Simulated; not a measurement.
Sm XV, configuration [Kr] 4d9 4f1 5s2 (not the ground configuration).

All-electron calculation, scalar-relativistic Kohn-Sham, PBEsol, spin-polarised, spherical densities, finite nucleus; open shells are filled with parallel spins first (spin-orbit coupling, left out, can overturn this in heavy ions); Fermi nuclear charge, rms radius 5.0819 fm. Program: a radial shooting solver on a logarithmic mesh with Libxc functionals.

Energy parts (hartree):
part                       energy
total                 -10359.2566
kinetic                11076.6117
electron-nucleus      -24685.3337
Hartree                 3469.8510
exchange-correlation    -220.3857

Orbitals (lengths in bohr, moments of r in powers of bohr; r(max) is where P^2 peaks; r(90%) holds 90 % of the orbital's charge):
| orbital | occ. | eigenvalue (hartree) | r(90%) | r(max) |
|---|---|---|---|---|
| 1s up | 1 | -1725.634 | 0.0411 | 0.01450 |
| 1s down | 1 | -1725.633 | 0.0411 | 0.01450 |
| 2s up | 1 | -291.4162 | 0.150 | 0.08219 |
| 2s down | 1 | -291.3937 | 0.150 | 0.08218 |
| 2p up | 3 | -261.2163 | 0.139 | 0.06636 |
| 2p down | 3 | -261.1985 | 0.139 | 0.06636 |
| 3s up | 1 | -72.63628 | 0.374 | 0.2337 |
| 3s down | 1 | -72.60267 | 0.374 | 0.2337 |
| 3p up | 3 | -63.19355 | 0.379 | 0.2291 |
| 3p down | 3 | -63.15893 | 0.379 | 0.2290 |
| 3d up | 5 | -50.40594 | 0.360 | 0.1877 |
| 3d down | 5 | -50.37033 | 0.359 | 0.1877 |
| 4s up | 1 | -22.86068 | 0.808 | 0.5335 |
| 4s down | 1 | -22.76045 | 0.808 | 0.5335 |
| 4p up | 3 | -19.66188 | 0.855 | 0.5542 |
| 4p down | 3 | -19.56350 | 0.855 | 0.5541 |
| 4d up | 5 | -15.15981 | 0.926 | 0.5700 |
| 4d down | 4 | -15.06391 | 0.927 | 0.5701 |
| 4f up | 1 | -10.18329 | 1.03 | 0.5394 |
| 4f down | 0 | -10.09361 | 1.04 | 0.5396 |
| 5s up | 1 | -9.98590 | 1.58 | 1.099 |
| 5s down | 1 | -9.94374 | 1.58 | 1.102 |

The highest occupied level is 5s down at -270.58 eV. The configuration is held as typed, so some empty levels lie below it. Summed over all electrons, <r^2> = 11.81 bohr^2, which gives a Langevin (diamagnetic) susceptibility term of -9.36 x 10^-6 cm^3/mol. The electron density at the nucleus is 5.566e+05 e/bohr^3 (large components only). The spin density at the nucleus is -0.348 e/bohr^3 (1s -0.232, 2s -2.324, 3s -3.514, 4s 1.574, 5s 4.148). Spin moment in Bohr magnetons: 2. The density falls to 0.001 e/bohr^3 at r = 2.16 bohr.

Cost: the calculation behind this took 0.21 s on one thread (processor not recorded).
